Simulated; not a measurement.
Reactions of CHClGaN, SMILES `N#[C][GaH][Cl]`.

Calculated with an electronic-structure code (gas phase, PBE0-D4/def2-TZVP geometries, no zero-point term in ΔE). CBS: MP2 limit from def2 TZ/QZ plus the TZ coupled-cluster correction, frozen cores. This one scheme is used for every species, atoms too. DFT in def2-TZVPP. No spin–orbit coupling; open shells (•) take unrestricted orbitals. Spin–orbit coupling would lower the free atoms: a little for C, Cl; clearly for Ga. For Ga, Ge, Se outer-core shells are correlated without core-valence functions, so the limit isn't a true one: a few kJ/mol of doubt a bond, and 10 to 20 or more in all where bonds break to atoms. Scalar relativity is left out up to krypton. Each species was taken in one conformer, which may not be the lowest.

```json
{"reaction": "`N#[C][GaH][Cl]` + `OBO` → `N#COBO` + `[Cl][GaH2]`", "PBE-D4 (eV)": "1.23", "CCSD(T)/CBS(def2) (eV)": "1.51"}
{"reaction": "`N#[C][GaH][Cl]` + H–F → `N#[C][GaH][F]` + HCl", "PBE-D4 (eV)": "0.32", "CCSD(T)/CBS(def2) (eV)": "0.37"}
{"reaction": "`N#[C][GaH][Cl]` → C• + Cl• + Ga• + H• + N•", "PBE-D4 (eV)": "19.33", "CCSD(T)/CBS(def2) (eV)": "18.72"}
{"reaction": "`N#[C][GaH][Cl]` + `CCNC` → `CC[N](C)[GaH][Cl]` + `C#N`", "PBE-D4 (eV)": "-0.14", "CCSD(T)/CBS(def2) (eV)": "-0.18"}
{"reaction": "`N#[C][GaH][Cl]` + H₂O → `[OH][GaH][Cl]` + `C#N`", "PBE-D4 (eV)": "-0.30", "CCSD(T)/CBS(def2) (eV)": "-0.26"}
{"reaction": "`N#[C][GaH][Cl]` + H₂ → `N#[C][GaH2]` + HCl", "PBE-D4 (eV)": "1.02", "CCSD(T)/CBS(def2) (eV)": "1.03"}
{"reaction": "`N#[C][GaH][Cl]` + H₂O → `N#[C][GaH][OH]` + HCl", "PBE-D4 (eV)": "0.55", "CCSD(T)/CBS(def2) (eV)": "0.57"}
{"reaction": "`N#[C][GaH][Cl]` + `[SiH3][SeH]` → `[SiH3][Se][GaH][Cl]` + `C#N`", "PBE-D4 (eV)": "-0.81", "CCSD(T)/CBS(def2) (eV)": "-0.79"}
{"reaction": "`N#[C][GaH][Cl]` + `[SH][GeH3]` → `N#C[S][GeH3]` + `[Cl][GaH2]`", "PBE-D4 (eV)": "0.52", "CCSD(T)/CBS(def2) (eV)": "0.77"}
{"reaction": "`N#[C][GaH][Cl]` + `CO[SiH2]F` → `[F][GaH][Cl]` + `CO[SiH2]C#N`", "PBE-D4 (eV)": "0.50", "CCSD(T)/CBS(def2) (eV)": "0.64"}
```

Largest T1 diagnostic: 0.015, for `N#[C][GaH][OH]`.

Wall-clock times of runs on species here (2 to 15 atoms): PBE-D4/def2-TZVPP single point (22 runs), 0.1 to 13 s each on 2 to 4 threads, plus one NVIDIA H100 GPU for one of the runs; PBE0-D4/def2-TZVP vibrational analysis (20 runs), 0.15 s to 3.2 min each on 2 to 4 threads, plus one NVIDIA H100 GPU for one of the runs. They ran on various AMD EPYC and Arm Neoverse processors (where recorded). Some hosts and some GPUs were shared, so the times are rough. The program was a development build.
